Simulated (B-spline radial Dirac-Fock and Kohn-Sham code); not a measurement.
Characteristic X-ray lines: Fm⁴²⁺

System: the Fm⁴²⁺ ion, configuration [Kr] 4d10 4f12.

Input of the calculation (task.json; shells as n, l, electrons):

```json
{"items": [{
  "Z": 100,
  "q": 42,
  "cfg": [[1, 0, 2], [2, 0, 2], [2, 1, 6], [3, 0, 2], [3, 1, 6], [3, 2, 10], [4, 0, 2], [4, 1, 6], [4, 2, 10], [4, 3, 12]],
  "A": 257,
  "rrms": 5.8852,
  "do": ["binding"]
}]}
```

Run with: `python xray_run.py task.json out`

Level of theory: Dirac-Fock energy differences between relaxed states, corrected for Breit and QED terms; a B-spline atomic structure program. A line energy is the difference of two single-hole energies; the list is a selection of electric-dipole transitions between resolved j subshells. Correlation energy is missing from these numbers.

| line | energy (keV) | wavelength (Å) |
| --- | --- | --- |
| K-N3 | 140.714 | 0.088111 |
| K-N2 | 140.318 | 0.088360 |
| K-M3 | 136.580 | 0.090778 |
| K-M2 | 135.200 | 0.091704 |
| K-L3 | 121.081 | 0.10240 |
| K-L2 | 115.300 | 0.10753 |
| L1-N3 | 26.352 | 0.47049 |
| L1-N2 | 25.956 | 0.47767 |
| L2-N4 | 25.723 | 0.48200 |
| L2-N1 | 24.820 | 0.49953 |
| L1-M3 | 22.218 | 0.55803 |
| L2-M4 | 21.930 | 0.56535 |
